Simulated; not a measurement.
All-electron atom: Am XXXII in [Kr] 4d10 4f14 5s2 5p2.

All-electron calculation, scalar-relativistic Kohn-Sham, PBE, spin-unpolarised, spherical densities, finite nucleus; Fermi nuclear charge, rms radius 5.9048 fm. Program: a radial shooting solver on a logarithmic mesh with Libxc functionals.

Energy parts (hartree):
part                       energy
total                 -29938.8103
kinetic                35722.7602
electron-nucleus      -74044.1904
Hartree                 8846.8992
exchange-correlation    -464.2794

Orbitals (lengths in bohr, moments of r in powers of bohr; r(90%) holds 90 % of the orbital's charge):
| orbital | occ. | eigenvalue (hartree) | <r> | r(90%) |
|---|---|---|---|---|
| 1s | 2 | -4642.392 | 0.01301 | 0.0242 |
| 2s | 2 | -906.1089 | 0.05458 | 0.0854 |
| 2p | 6 | -750.6626 | 0.05130 | 0.0840 |
| 3s | 2 | -255.4139 | 0.1407 | 0.207 |
| 3p | 6 | -212.5299 | 0.1456 | 0.218 |
| 3d | 10 | -177.1445 | 0.1326 | 0.205 |
| 4s | 2 | -89.53665 | 0.3018 | 0.431 |
| 4p | 6 | -75.39172 | 0.3251 | 0.468 |
| 4d | 10 | -61.82553 | 0.3343 | 0.492 |
| 4f | 14 | -47.78779 | 0.3226 | 0.493 |
| 5s | 2 | -42.05641 | 0.5810 | 0.810 |
| 5p | 2 | -36.89275 | 0.6310 | 0.882 |

The highest occupied level is 5p at -1003.9 eV. Summed over all electrons, <r^2> = 5.956 bohr^2, which gives a Langevin (diamagnetic) susceptibility term of -4.72 x 10^-6 cm^3/mol. The electron density at the nucleus is 8.755e+06 e/bohr^3 (large components only). For comparison, the ionisation energy in NIST's Atomic Spectra Database is 1090 eV (theoretical). In exact Kohn-Sham theory the highest level is minus the ionisation energy; the functional's error, spin-orbit coupling or QED terms that a run lacks, the filling of open shells and the uncertainty of a tabulated value can all part the two. The density falls to 0.001 e/bohr^3 at r = 1.36 bohr.

Beside tabulated values, note that spin-unpolarised runs miss the spin-polarisation part of the exchange energy of open shells, and scalar-relativistic runs lack spin-orbit coupling.

Run time: the calculation behind this needed 0.12 s of wall time on one thread (processor not recorded).
